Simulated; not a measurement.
Ionisation ladder of mercury, from Hg LXVII to Hg LXXX. Each ion is in the ground configuration listed by NIST, and IE = E(next ion) - E(this ion), with E = 0 for the bare nucleus. Calculated with a radial shooting solver on a logarithmic mesh with Libxc functionals: Dirac Kohn-Sham, BLYP, spin-unpolarised, spherical densities, finite nucleus; open shells fill j = l - 1/2 first; Fermi nuclear charge, rms radius 5.4648 fm.

species,configuration,E (hartree),"IE, Delta-SCF (eV)","IE, NIST (eV)",kind,error (eV)
Hg LXVII,[Ne] 3s2 3p2,-14412.0809,8033.7,8010,theory,+23.7
Hg LXVIII,[Ne] 3s2 3p1,-14116.8463,8181.9,8160,theory,+21.9
Hg LXIX,[Ne] 3s2,-13816.1680,8501.1,8470,theory,+31.1
Hg LXX,[Ne] 3s1,-13503.7592,8634.1,8620,theory,+14.1
Hg LXXI,[Ne],-13186.4611,18593.5,18550,theory,+43.5
Hg LXXII,[He] 2s2 2p5,-12503.1627,18960.0,18910,theory,+50.0
Hg LXXIII,[He] 2s2 2p4,-11806.3944,19328.1,19310,theory,+18.1
Hg LXXIV,[He] 2s2 2p3,-11096.0993,19697.3,19680,theory,+17.3
Hg LXXV,[He] 2s2 2p2,-10372.2382,22211,22120,theory,+91.3
Hg LXXVI,[He] 2s2 2p1,-9555.9870,22637,22580,theory,+56.5
Hg LXXVII,[He] 2s2,-8724.1096,23256,23170,theory,+85.9
Hg LXXVIII,[He] 2s1,-7869.4701,23579,23544.1,theory,+34.4
Hg LXXIX,[He],-7002.9758,94622,94124.7,theory,+497.5
Hg LXXX,1s1,-3525.6737,95938,95898.2,theory,+40.3

Reference values: NIST Atomic Spectra Database (exp. = measured, semi-emp. = semi-empirical, theory = theoretical value adopted there). The ionisation energy per charge of the ion left behind rises most, in proportion, at Hg LXXIX ([He]), from 302.29 to 1197.7 eV. Spin polarisation and multiplet splitting are left out, so open shells lie too high by an amount that depends on their filling.

Beside tabulated values, note that spin-unpolarised runs miss the spin-polarisation part of the exchange energy of open shells.

Timing: 14 timed runs behind this took 0.02 to 0.07 s of wall time each (median 0.04 s), on one thread (processor not recorded).
